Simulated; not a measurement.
The numbers below are computed, except where a source is named.
Kinetic energies: the exact non-interacting value of the Kohn-Sham orbitals and orbital-free approximations, as 100 (|E| - |E exact|)/|E exact|, negative where the magnitude is too small. Species: Og [Rn] 5f14 6d10 7s2 7p6; Tl2+ [Xe] 4f14 5d10 6s1. Code: a radial shooting solver on a logarithmic mesh with Libxc functionals. Model: non-relativistic Kohn-Sham, PBE, spin-polarised, spherical densities, point nucleus. Every spin shell is full or empty, so the densities are truly spherical. Functionals are evaluated on that one density, not self-consistently.

| functional | Og | Tl2+ |
|---|---|---|
| exact (hartree) | 46322.7 | 18960.3 |
| Thomas-Fermi | -4.08 | -4.60 |
| von Weizsacker | -68.94 | -64.74 |
| TF + vW | +26.98 | +30.66 |
| TF + vW/9 | -0.63 | -0.68 |
| TF + vW/5 | +2.13 | +2.45 |
| LC94 | +0.03 | +0.02 |
| APBEK | +0.04 | +0.05 |
| revAPBEK | +0.15 | +0.18 |
| Perdew 92 | -0.62 | -0.67 |
| Thakkar | -0.89 | -0.78 |
| Pearson | -0.74 | -0.83 |
| LKT | +13.75 | +15.84 |
| PG1 | +10.68 | +12.35 |
| DePristo-Kress | -0.21 | -0.20 |
| Ernzerhof | -0.46 | -0.47 |

Of two timed runs behind this, the shorter needed 0.43 s of wall time and the longer 0.55 s, on one thread (processor not recorded).
